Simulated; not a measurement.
Results of a calculation; reference values are marked as such.
La, 57 electrons, occupied as [Kr] 4d10 5s2 5p5.5 5d1 6s2 6p0.5 (fractional occupations, a model configuration). Code: a radial shooting solver on a logarithmic mesh with Libxc functionals. Model: Dirac Kohn-Sham, LDA (Slater exchange, VWN5 correlation), spin-unpolarised, spherical densities, finite nucleus; open shells fill j = l - 1/2 first; Fermi nuclear charge, rms radius 4.855 fm.

Radial electron density D(r) = 4 pi r^2 rho(r):

| r (bohr) | D(r) (e/bohr) |
|---|---|
| 0.000883 | 2.105 |
| 0.001206 | 3.581 |
| 0.001661 | 6.087 |
| 0.002269 | 10.02 |
| 0.003125 | 16.26 |
| 0.00427 | 25.18 |
| 0.00588 | 37.53 |
| 0.008033 | 51.88 |
| 0.01106 | 66.14 |
| 0.01511 | 74.96 |
| 0.02081 | 74.84 |
| 0.02843 | 68.57 |
| 0.03916 | 68.12 |
| 0.05349 | 82.43 |
| 0.07308 | 97.19 |
| 0.1006 | 88.15 |
| 0.1375 | 71.81 |
| 0.1893 | 80.35 |
| 0.2587 | 77.11 |
| 0.3562 | 40.69 |
| 0.4866 | 30.53 |
| 0.6702 | 33.21 |
| 0.9156 | 18.09 |
| 1.261 | 8.944 |
| 1.723 | 6.179 |
| 2.372 | 2.736 |
| 3.241 | 1.252 |
| 4.427 | 0.7574 |
| 6.097 | 0.2809 |
| 8.329 | 0.05125 |
| 11.47 | 0.004062 |
| 15.67 | 0.0001467 |

D(r) has 4 maxima, at r = 0.0176, 0.0773, 0.219, 0.609 bohr, and minima at 0.0342, 0.144, 0.449 bohr, inside which lie 2.02, 11.19, 29.03 electrons.

Run time: the calculation behind this took 0.19 s (wall time) on one thread (processor not recorded).
